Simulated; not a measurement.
Input file:

```yaml
crystal:
  periodic: [false, false, false]
  atoms:
    - { symbol: W, position_ang: [0.0, 0.0, 0.0] }
    - { symbol: F, position_ang: [0.0, 0.0, 2.2] }
    - { symbol: Cl, position_ang: [2.39, 0.0, 0.0] }
    - { symbol: H, position_ang: [0.0, 1.72, 0.0] }
    - { symbol: H, position_ang: [-1.72, 0.0, 0.0] }
    - { symbol: H, position_ang: [0.0, -1.72, 0.0] }
    - { symbol: F, position_ang: [0.0, 0.0, -1.85] }
    - { symbol: H, position_ang: [1.3275, 1.3829, 0.637] }
    - { symbol: H, position_ang: [0.9769, 1.0177, 1.6302] }
basis:
  gaussian: { orbitals: def2-SVP }
hamiltonian:
  xc: pbe
relax:
  f_tol: 0.15
  max_steps: 25
  restrain:
    - { distance: [0, 7], at: 1.72, k: 30.0 }
    - { distance: [8, 1], at: 0.92, k: 30.0 }
    - { distance: [0, 1], at: 3.05, k: 30.0 }
    - { distance: [8, 7], at: 1.86, k: 30.0 }
```

Command:

```bash
$ dft run input.yaml --threads 2 --pin off --max-ram 3072MiB --backend cpu --events-out ev --progress --plain --runs-dir out
```

Hardware: 2 threads of Intel(R) Xeon(R) 6975P-C (Granite Rapids), with other jobs on the host.

Question: Roughly how long does this run take, and how much memory?

Answer: 16 s, with a peak of 0.17 GiB, for 11 ionic steps.
